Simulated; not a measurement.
The bismuth ion Bi42+, configuration [Ar] 3d10 4s2 4p4 4d5 4f2 (not the ground configuration).

Calculated with a radial shooting solver on a logarithmic mesh with Libxc functionals: scalar-relativistic Kohn-Sham, PBE, spin-unpolarised, spherical densities, finite nucleus; Fermi nuclear charge, rms radius 5.5211 fm.

Energy parts (eV):
part                       energy
total                  -553978.27
kinetic                 631875.94
electron-nucleus      -1301282.57
Hartree                 124007.77
exchange-correlation     -8579.41

Orbitals (lengths in bohr, moments of r in powers of bohr; <r^-3> diverges for s and p1/2):
orbital  occ.  eigenvalue (eV)  <r^-3>
1s          2        -92572.55       -
2s          2        -18223.90       -
2p          6        -15877.68   31070
3s          2        -5813.217       -
3p          6        -5139.619    7411
3d         10        -4475.368   894.9
4s          2        -2580.313       -
4p          4        -2335.648    2329
4d          5        -2074.307   273.1
4f          2        -1820.091   66.71

The highest occupied level is 4f at -1820.1 eV. The electron density at the nucleus is 3.215e+06 e/bohr^3 (large components only).

Cost: the run behind this took 0.11 s on one thread (processor not recorded).
